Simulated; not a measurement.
Ce4+, configuration [Kr] 4d10 5s2 5p4 4f2 (not the ground configuration). Calculated with a radial shooting solver on a logarithmic mesh with Libxc functionals: Dirac Kohn-Sham, PBE, spin-unpolarised, spherical densities, point nucleus; open shells are shared between the two j in proportion to 2j + 1.

Normalised radial functions P(r) = r R(r) (large component), r in bohr:

```
   r/bohr * 4d3/2, o 5d3/2 (the largest magnitude, 1.25, reaches the edge; | marks zero, & curves that meet)
 0.001333                             &
 0.001777                             &
 0.002352                             &
 0.003137                             &
 0.004183                             &
  0.00558                             &
 0.007442                             &
 0.009847                             &
  0.01313                             &
  0.01752                             &
  0.02336                             o*
  0.03116                             o*
  0.04123                             |o*
  0.05499                             |o  *
  0.07334                             |  o   *
  0.09782                             |   o      *
   0.1305                             |    o         *
   0.1726                             |    o         *
   0.2302                             |  o       *
   0.3071                            o*
   0.4096              *         o    |
   0.5463   *                 o       |
   0.7286  *                    o     |
    0.964         *                   | o
    1.286                   *         |         o
    1.715                         *   |               o
    2.287                            *|               o
    3.051                             *         o
    4.036                             *   o
    5.384                             *o
    7.181                             &
```

4d3/2: eigenvalue -145.15 eV, 1 radial node at r = 0.305 bohr, <r> = 0.743 bohr, 90 % of the charge inside 1.12 bohr. 5d3/2 (empty): eigenvalue -33.914 eV, 2 radial nodes at r = 0.295, 0.913 bohr, <r> = 2.20 bohr, 90 % of the charge inside 3.22 bohr.

Run time: the run behind this took 0.39 s (wall time) on one thread (processor not recorded).
